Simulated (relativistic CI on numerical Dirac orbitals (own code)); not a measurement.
# Energy levels of Rf XCIX

Method of calculation: Dirac-Coulomb-Breit CI, orbitals from a KLI potential per configuration, model QED (radiative potential, 1s self-energy scaled to tabulated hydrogen-like ionisation energies), unscaled Slater integrals (own radial code, finite nucleus).

CI space (outside the closed core 1s2): 2s²2p², 2s2p³, 2p⁴, 2s²2p3s, 2s²2p3p, 2s²2p3d, 2p³3s, 2p³3p, 2p³3d, 2s2p²3s, 2s2p²3p, 2s²2p4s, 2s2p²3d, 2s²2p4p, 2s²2p4d, 2s²2p4f, 2s²3s², 2s²3s3p, 2s²3s3d, 2s²2p5s, 2s²3p², 2s²2p5p, 2s²2p5d, 2s²2p5f, 2s²2p5g, 2s²3p3d, 2s2p²4s, 2s2p3s², 2s²3d², 2s2p²4p, 2s2p²4d, 2s2p3s3p, 2s2p²4f, 2s2p3s3d, 2s2p3p², 2s2p3p3d. Levels of other configurations are missing.

```
No.  Configuration  Term  J   E (Ry)    %  Next component (%)  Landé g  Lifetime (s)
 41        2s²2p3s   ³P°  2  2365.25   99         1 2p³3s ³P°    1.432      9.32e-16
 42        2s²2p3s   ¹P°  1  2366.39   66              33 ³P°    1.084      4.82e-16
 43        2s²2p3p    ³D  2  2378.86   48               33 ¹D    1.102      1.86e-14
 44        2s²2p3p    ³P  1  2378.94   49               28 ³S    1.416      1.70e-14
 45        2s2p²3s    ⁵P  2  2391.63   83                8 ³P    1.679      1.11e-15
 46        2s2p²3s    ³D  3  2394.42   66               34 ⁵P    1.364      9.77e-16
 47        2s2p²3s    ³P  1  2395.39   61               22 ⁵P    1.501      5.04e-16
 48        2s2p²3s    ³D  2  2398.11   38               37 ³P    1.153      5.20e-16
 49        2s2p²3p   ⁵P°  1  2403.23   39              30 ⁵D°    1.810      9.91e-16
 50        2s2p²3p   ⁵D°  2  2403.95   44              28 ³D°    1.274      5.69e-16
 51        2s2p²3s    ³D  1  2405.29   50               43 ¹P    0.748      4.00e-16
 52        2s2p²3s    ³P  0  2405.53  100                                   3.91e-16
 53        2s2p²3p   ³D°  3  2405.82   32              29 ³F°    1.142      3.88e-16
 54        2s2p²3s    ¹D  2  2406.81   41               37 ³P    1.151      7.06e-16
 55        2s2p²3s    ³P  1  2407.01   76               14 ⁵P    1.520      7.74e-16
 56        2s2p²3p   ³P°  2  2412.71   44              15 ¹D°    1.383      4.81e-16
 57        2s2p²3p   ³P°  0  2415.44   41              23 ⁵D°               2.64e-16
 58        2s2p²3p   ³D°  1  2415.51   49              14 ³P°    0.917      2.91e-16
 59        2s2p²3p   ³F°  2  2415.87   43              25 ³D°    0.885      5.49e-16
 60        2s²2p4s   ³P°  1  2418.18   57              28 ¹P°    1.203      1.41e-15
 61        2s²2p4s   ³P°  0  2418.38   82       9 2s2p²3p ³P°               3.08e-15
 62        2s²2p4p    ³D  1  2422.25   74               22 ¹P    0.595      1.78e-15
 63        2s2p²3p   ¹P°  1  2423.57   28              27 ³D°    1.102      4.70e-16
 64        2s²2p4p    ³P  0  2424.83   67               33 ¹S               1.81e-15
 65          2p³3s   ³P°  2  2444.80   49              23 ⁵S°    1.435      8.97e-16
 66          2p³3s   ¹P°  1  2445.94   32              27 ³D°    1.088      4.67e-16
 67        2s2p²4s    ⁵P  1  2454.40   22               19 ³S    1.716      2.74e-16
 68          2p³3p    ³D  2  2455.27   25               22 ¹D    1.103      2.30e-16
 69          2p³3p    ³P  1  2456.20   18       17 2s2p²4s ⁵P    1.646      5.72e-16
 70        2s2p²4s    ³P  0  2456.98   67               33 ¹S               9.89e-16
 71        2s2p²4p   ³P°  1  2460.08   33              19 ⁵D°    1.274      6.06e-16
 72        2s2p²4p   ³P°  0  2460.23   55              38 ⁵D°               1.66e-15
 73        2s²2p4p    ³D  2  2490.26   50               33 ¹D    1.124      5.06e-15
 74        2s²2p4p    ³P  1  2490.37   50               30 ³S    1.507      5.19e-15
 75        2s²2p4d   ³F°  2  2492.91   75              20 ¹D°    0.723      1.13e-15
 76        2s²2p4d   ³D°  1  2493.76   50              33 ¹P°    0.839      2.32e-16
 77        2s²2p4d   ³P°  2  2508.61   48              35 ³D°    1.289      3.60e-16
 78        2s²2p4d   ³F°  3  2508.64   45              33 ¹F°    1.078      3.82e-16
 79        2s²2p4f    ³G  3  2509.87   73               19 ¹F    0.791      7.12e-16
 80        2s²2p4f    ³F  2  2509.97   44               33 ¹D    0.888      6.86e-16
 81        2s²2p4f    ³G  4  2516.91   42               33 ¹G    1.054      7.34e-16
 82        2s²2p4f    ³D  3  2516.93   54               30 ³F    1.199      7.32e-16
 83        2s2p²4p   ³P°  2  2527.76   38              17 ⁵P°    1.463      5.00e-15
 84        2s2p²4p   ³D°  1  2528.09   29              27 ³P°    1.167      8.87e-16
 85        2s2p²4d    ³D  1  2530.46   49               32 ⁵F    0.499      1.13e-15
```

Energies count from the lowest computed level; ° marks odd parity; lifetimes are radiative, by E1, M1, E2, M2 decay to levels of this space only.

The mean weight of the leading LS term, summed over parents, in these 45 levels is 52 %, and that of the leading jj configuration (from the same eigenvectors) 96 %, so jj coupling describes them better and the LS labels are nominal.

At this charge energies of transitions that change n are usually good to better than 1 %, and those within a shell (Δn = 0) to a few per cent.

LS names give the leading component of a level, which can be under half, so a name can repeat, a term be missing and a line seem to break the LS rules.

The calculation behind this took 7.6 s (wall time) on one thread (processor not recorded).
